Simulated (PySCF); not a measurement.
PySCF input (PW6B95/def2-TZVPD):

```python
from pyscf import gto, scf, dft

mol = gto.M(
    atom='''
    Se   -0.00001182    0.05762557    0.00169855
    H    -1.06697200   -0.97993617   -0.02607717
    H     1.06737402   -0.97933327   -0.03167343
    ''',
    basis='def2-tzvpd',
    charge=1,
    spin=1,
    verbose=4,
)

mf = dft.UKS(mol, xc='pw6b95').density_fit(auxbasis='def2-universal-jkfit')
mf.grids.level = 3
mf.conv_tol = 1e-9
mf.max_cycle = 100
mf.max_memory = 1500
mf.kernel()
if not mf.converged:
    mf = mf.newton()
    mf.kernel(mf.make_rdm1())
for _ in range(2):
    mo, _, stable, _ = mf.stability(return_status=True)
    if stable:
        break
    mf.kernel(mf.make_rdm1(mo, mf.mo_occ))
mf.analyze()
```

Output:

```
PySCF version 2.14.0

[INPUT] verbose = 4
[INPUT] num. atoms = 3
[INPUT] num. electrons = 35
[INPUT] charge = 1
[INPUT] spin (= nelec alpha-beta = 2S) = 1
[INPUT] symmetry False subgroup None
[INPUT] Mole.unit = angstrom
[INPUT] Symbol           X                Y                Z      unit          X                Y                Z       unit  Magmom
[INPUT]  1 Se    -0.000011820000   0.057625570000   0.001698550000 AA   -0.000022336563   0.108896545072   0.003209794309 Bohr   0.0
[INPUT]  2 H     -1.066972000000  -0.979936170000  -0.026077170000 AA   -2.016284862579  -1.851810980855  -0.049278709404 Bohr   0.0
[INPUT]  3 H      1.067374020000  -0.979333270000  -0.031673430000 AA    2.017044570276  -1.850671664975  -0.059854108126 Bohr   0.0

nuclear repulsion = 24.42221613647
number of shells = 29
number of NR pGTOs = 134
number of NR cGTOs = 75
basis = def2-tzvpd
ecp = {}

******** <class 'pyscf.df.df_jk.DFUKS'> ********
method = DFUKS
initial guess = minao
damping factor = 0
level_shift factor = 0
DIIS = <class 'pyscf.scf.diis.CDIIS'>
diis_start_cycle = 1
diis_space = 8
diis_damp = 0
SCF conv_tol = 1e-09
SCF conv_tol_grad = None
SCF max_cycles = 100
direct_scf = False
number electrons alpha = 18  beta = 17
XC library pyscf.dft.libxc version 7.1.2
    S. Lehtola, C. Steigemann, M. J. T. Oliveira, and M. A. L. Marques,  SoftwareX 7, 1–5 (2018)
XC functionals = pw6b95
    Y. Zhao and D. G. Truhlar,  J. Phys. Chem. A 109, 5656 (2005)
radial grids:
    Treutler-Ahlrichs [JCP 102, 346 (1995); DOI:10.1063/1.469408] (M4) radial grids

becke partition: Becke, JCP 88, 2547 (1988); DOI:10.1063/1.454033
pruning grids: <function nwchem_prune>
grids dens level: 3
symmetrized grids: False
atomic radii adjust function: <function treutler_atomic_radii_adjust>
small_rho_cutoff = 0
Set gradient conv threshold to 3.16228e-05
tot grids = 40040
******** <class 'pyscf.df.df.DF'> ********
auxbasis = def2-universal-jkfit
init E= -2402.86401792839
  alpha nocc = 18  HOMO = -0.276853121989576  LUMO = -0.0335843617872541
  beta  nocc = 17  HOMO = -0.383062600164236  LUMO = -0.276853121989573

WARN: HOMO -0.276853121989576 >= LUMO -0.276853121989573

cycle= 1 E= -2403.44511948422  delta_E= -0.581  |g|= 0.28  |ddm|= 0.932
  alpha nocc = 18  HOMO = -0.666724451241151  LUMO = -0.299548208621414
[...]
macro= 5  E= -2403.47541499507  delta_E= 9.79071e-10  |g|= 2.8474e-05  1 KF 3 JK
Canonicalize SCF orbitals
macro X = 6  E=-2403.47541499507  |g|= 2.8474e-05  total 15 KF 55 JK
converged SCF energy = -2403.47541499507  <S^2> = 0.75326771  2S+1 = 2.003265
**** SCF Summaries ****
Total Energy =                       -2403.475414995066330
Nuclear Repulsion Energy =              24.422216136469991
One-electron Energy =                -3381.169219217140380
Two-electron Energy =                  953.271588085604094
Two-electron Coulomb Energy =         1041.965454295621612
DFT Exchange-Correlation Energy =      -88.693866210017561
**** MO energy ****
                             alpha | beta                alpha | beta
MO #1   energy= -455.135902001609  | -455.133372227837  occ= 1 | 1
MO #2   energy= -58.7098255354672  | -58.7085189906111  occ= 1 | 1
MO #3   energy= -52.7222780916008  | -52.7178495942199  occ= 1 | 1
MO #4   energy= -52.7188148772955  | -52.7168496706475  occ= 1 | 1
MO #5   energy= -52.71775801564    | -52.7165551494366  occ= 1 | 1
MO #6   energy= -8.28842395859788  | -8.28460314262009  occ= 1 | 1
MO #7   energy= -6.21606260493449  | -6.20665285427962  occ= 1 | 1
MO #8   energy= -6.20829114060993  | -6.20488277514676  occ= 1 | 1
MO #9   energy= -6.2047045687406   | -6.20320641359023  occ= 1 | 1
MO #10  energy= -2.53429470183666  | -2.52753617889762  occ= 1 | 1
MO #11  energy= -2.53313508139654  | -2.52738779663342  occ= 1 | 1
MO #12  energy= -2.53022857919134  | -2.52553222681962  occ= 1 | 1
MO #13  energy= -2.52646287716146  | -2.52456216764281  occ= 1 | 1
MO #14  energy= -2.52519142728716  | -2.52361044847126  occ= 1 | 1
MO #15  energy= -1.07416190862609  | -1.03598657868367  occ= 1 | 1
MO #16  energy= -0.734525327308531 | -0.726725489249829 occ= 1 | 1
MO #17  energy= -0.680279395202794 | -0.666129268239256 occ= 1 | 1
MO #18  energy= -0.618493657408553 | -0.460507685523777 occ= 1 | 0
MO #19  energy= -0.269850896656736 | -0.263847771373138 occ= 0 | 0
MO #20  energy= -0.243860683194339 | -0.233389571980187 occ= 0 | 0
MO #21  energy= -0.149656546912842 | -0.135363041159805 occ= 0 | 0
MO #22  energy= -0.126176789658012 | -0.120507639129324 occ= 0 | 0
MO #23  energy= -0.119749385043945 | -0.117087414924835 occ= 0 | 0
MO #24  energy= -0.119413842192384 | -0.106056186706084 occ= 0 | 0
MO #25  energy= -0.115940402856872 | -0.103325181969487 occ= 0 | 0
MO #26  energy= -0.106441555103164 | -0.101771953231483 occ= 0 | 0
MO #27  energy= -0.102683218054449 | -0.0892727613352279 occ= 0 | 0
MO #28  energy= -0.0156357556643796 | -0.0104021320412491 occ= 0 | 0
MO #29  energy= -4.63010791219021e-05 | 0.00265718497107159 occ= 0 | 0
MO #30  energy= 0.0313380610127026 | 0.0340136847563081 occ= 0 | 0
MO #31  energy= 0.0528089084847081 | 0.0559963638828981 occ= 0 | 0
MO #32  energy= 0.0602045222095969 | 0.0637782954539907 occ= 0 | 0
MO #33  energy= 0.0609003294251185 | 0.0646521639111678 occ= 0 | 0
MO #34  energy= 0.0639628770509419 | 0.0708641290201169 occ= 0 | 0
MO #35  energy= 0.0657988834988284 | 0.0718296397095211 occ= 0 | 0
MO #36  energy= 0.117808060618417  | 0.135047426210141  occ= 0 | 0
MO #37  energy= 0.123907877814479  | 0.135633339058289  occ= 0 | 0
MO #38  energy= 0.133095846092252  | 0.151852321277952  occ= 0 | 0
MO #39  energy= 0.136479645271719  | 0.160146275497715  occ= 0 | 0
MO #40  energy= 0.15252806655391   | 0.170932846118191  occ= 0 | 0
MO #41  energy= 0.177631872729534  | 0.180317699353858  occ= 0 | 0
MO #42  energy= 0.194348220111913  | 0.197736298332946  occ= 0 | 0
MO #43  energy= 0.309012968234561  | 0.319270505867873  occ= 0 | 0
MO #44  energy= 0.335959178264495  | 0.338193176340951  occ= 0 | 0
MO #45  energy= 0.390722606632291  | 0.397221055518439  occ= 0 | 0
MO #46  energy= 0.664030849952473  | 0.6787991701636    occ= 0 | 0
MO #47  energy= 0.903563707339923  | 0.927976397931375  occ= 0 | 0
MO #48  energy= 0.919368789580884  | 0.9319228032504    occ= 0 | 0
MO #49  energy= 0.926468066347965  | 0.943676490291443  occ= 0 | 0
MO #50  energy= 0.929534529572042  | 0.964776076871482  occ= 0 | 0
MO #51  energy= 0.955434058151244  | 0.992583060176942  occ= 0 | 0
MO #52  energy= 0.981039495559886  | 1.01752318665698   occ= 0 | 0
MO #53  energy= 0.986451815418416  | 1.01756095113257   occ= 0 | 0
MO #54  energy= 0.998270728893628  | 1.02378947332799   occ= 0 | 0
MO #55  energy= 1.01110189876579   | 1.03099867566538   occ= 0 | 0
MO #56  energy= 1.04083297631541   | 1.06151644720119   occ= 0 | 0
MO #57  energy= 1.12005330284011   | 1.15005431980594   occ= 0 | 0
MO #58  energy= 1.1652428270894    | 1.18439897496758   occ= 0 | 0
MO #59  energy= 1.16748250456177   | 1.20723868812364   occ= 0 | 0
MO #60  energy= 1.32670123898999   | 1.33672099142537   occ= 0 | 0
MO #61  energy= 1.37266355441091   | 1.38502425325671   occ= 0 | 0
MO #62  energy= 1.52135689561535   | 1.52353249098435   occ= 0 | 0
MO #63  energy= 1.61219909568621   | 1.62704618233301   occ= 0 | 0
MO #64  energy= 1.65191591659275   | 1.66580921809349   occ= 0 | 0
MO #65  energy= 1.76059712303751   | 1.76309385162679   occ= 0 | 0
MO #66  energy= 2.13141292645582   | 2.13568613346318   occ= 0 | 0
MO #67  energy= 2.31194121804935   | 2.31370939891866   occ= 0 | 0
MO #68  energy= 2.5274337261123    | 2.53150690015889   occ= 0 | 0
MO #69  energy= 2.59361197032148   | 2.60033633556001   occ= 0 | 0
MO #70  energy= 3.21777976352328   | 3.24652925968367   occ= 0 | 0
MO #71  energy= 3.22287492790594   | 3.25016641184024   occ= 0 | 0
MO #72  energy= 3.24204381833838   | 3.25114094734377   occ= 0 | 0
MO #73  energy= 3.26882005891569   | 3.30534385604612   occ= 0 | 0
MO #74  energy= 3.61194658496239   | 3.62434989258489   occ= 0 | 0
MO #75  energy= 6.50720425361234   | 6.52135736887909   occ= 0 | 0

To work with the spin densities directly, `use mulliken_meta_spin()` only printing them here.

 ** Mulliken spin pop alpha/beta on meta-lowdin orthogonal AOs **
 ** Mulliken Spin Density (per AO)  **
spin_pop of  0 Se 1s       -0.00000
spin_pop of  0 Se 2s       -0.00000
spin_pop of  0 Se 3s        0.00001
spin_pop of  0 Se 4s        0.01441
spin_pop of  0 Se 5s       -0.00037
spin_pop of  0 Se 6s        0.00007
spin_pop of  0 Se 7s        0.00000
spin_pop of  0 Se 2px       0.00000
spin_pop of  0 Se 2py       0.00000
spin_pop of  0 Se 2pz       0.00000
spin_pop of  0 Se 3px      -0.00000
spin_pop of  0 Se 3py      -0.00000
spin_pop of  0 Se 3pz       0.00007
spin_pop of  0 Se 4px       0.02468
spin_pop of  0 Se 4py       0.00666
spin_pop of  0 Se 4pz       0.98648
spin_pop of  0 Se 5px       0.00071
spin_pop of  0 Se 5py       0.00105
spin_pop of  0 Se 5pz       0.00895
spin_pop of  0 Se 6px      -0.00003
spin_pop of  0 Se 6py       0.00002
spin_pop of  0 Se 6pz       0.00001
spin_pop of  0 Se 7px       0.00003
spin_pop of  0 Se 7py       0.00002
spin_pop of  0 Se 7pz       0.00000
spin_pop of  0 Se 3dxy     -0.00001
```
